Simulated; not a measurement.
Relaxations of different proposals for one formula. Ga2H4O2, drawn as [OH][GaH][O][GaH2]. Multiplicity 1 throughout.

Atoms are numbered as in this geometry, which each start damages in one way:

```xyz
8

O     -2.7456    -0.3455     0.3261
Ga    -0.8034    -0.5553     0.7550
O      0.1573     1.1205     0.1096
Ga     1.6709     0.7554    -0.6259
H     -2.9791     0.5731     0.6326
H     -0.2771    -1.8535    -0.0718
H      1.8812    -0.8134    -1.2275
H      3.0958     1.1187     0.1019
```
Charge 0, spin multiplicity 1.

A. all coordinates scaled by 0.85
B. all coordinates scaled by 1.40
C. positions of O1 and Ga2 exchanged
D. all coordinates scaled by 1.20
E. H5 moved onto O3
F. bond Ga2-O3 stretched by 0.5 A

Q: Which starts end as the molecule drawn (same bond graph) with B3LYP (VWN5)/def2-TZVP, restricted?

A: A, B, C, D, F. The others end as: E → lost O–H; formed O–H (bonds: 3 Ga–H, 3 Ga–O, 1 H–O).

|  | first stationary point | ΔE (kcal/mol) |
|---|---|---|
| A | minimum | 0.0 |
| B | minimum | 0.0 |
| C | minimum | 0.3 |
| D | minimum | 0.0 |
| E | minimum | 42.2 |
| F | minimum | 0.0 |

ΔE is the electronic energy of the final structure above the lowest one found. Bonds are judged by distance (1.2 times the sum of covalent radii, 1.32 for bridging hydrogen, 1.5 where pieces are held stiffly; atoms across a flat four-ring of two O, N, S or halogen bridges, and doubly bridged s-block atoms, are not joined). These are local relaxations, not a global search.
